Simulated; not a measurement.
One elementary step

Start structure (CH7BO3, singlet), relaxed at PBE0-D4/def2-TZVP:

B1  (-0.730, 0.556, 0.178)
O2  (0.264, -0.343, -0.065)
C3  (-0.002, -1.730, -0.008)
O4  (-1.992, 0.128, 0.477)
O5  (-0.460, 1.896, 0.121)
H6  (2.429, 1.110, -0.576)
H7  (2.805, 1.751, -0.664)
H8  (0.921, -2.253, -0.262)
H9  (-0.320, -2.030, 0.994)
H10  (-0.782, -2.013, -0.719)
H11  (-2.592, 0.862, 0.624)
H12  (0.459, 2.066, -0.099)
(Å)

The step: CH₅BO₃ ([CH3][O][B]([OH])[OH]) + H₂ → BH₃O₂ ([OH][BH][OH]) + CH₄O ([CH3][OH]); bonds formed: B1–H7, O2–H6; bonds broken: B1–O2, H6–H7. Basis: def2-TZVPP and def2-QZVPP; cores frozen in the correlated methods. Extrapolation: Hartree–Fock as exp(−7.88 √X), correlation as X^−2.97. Energies below are by CCSD(T) at an estimated basis limit (MP2 extrapolated from triple and quadruple zeta, plus CCSD(T) − MP2 in triple zeta).

**Question.** What are the electronic barrier and the energy of the step, from the start structure to the end structure? (Judge from chemistry; the value comes from the calculation.)

**Answer.** The calculation gives: Barrier 2.433 eV; step energy 0.927 eV (uphill); reverse barrier, their difference, 1.505 eV. Barrier and step energy count from the start structure, the reverse barrier from the end structure.

The saddle point: One imaginary mode of 1406i cm⁻¹.
```csv
pair,start (Å),saddle (Å),end (Å)
B1–H7,3.83,1.43,1.20
O2–H6,2.66,1.19,0.96
B1–O2,1.36,1.58,3.78
H6–H7,0.75,1.07,3.04
```

Zero-point energy (harmonic, PBE0-D4): ZPE is 2.434 eV at the start and 2.471 eV at the saddle, so the barrier goes from 2.433 to 2.470 eV.

No T1 diagnostic of these runs exceeds 0.013.

Labels in which every atom is bracketed show which atoms are joined, not bond orders.

For scale, one of the runs: CCSD(T)/def2-TZVPP, 253 basis functions, launched by `dft run in.yaml --threads 8 --pin off --events-out ev --progress --plain --max-ram 19148MiB`. Time: 23 s of wall clock on 8 CPU threads of an Intel Xeon 6975P-C; the host was shared. Peak host memory: 6.6 GiB.
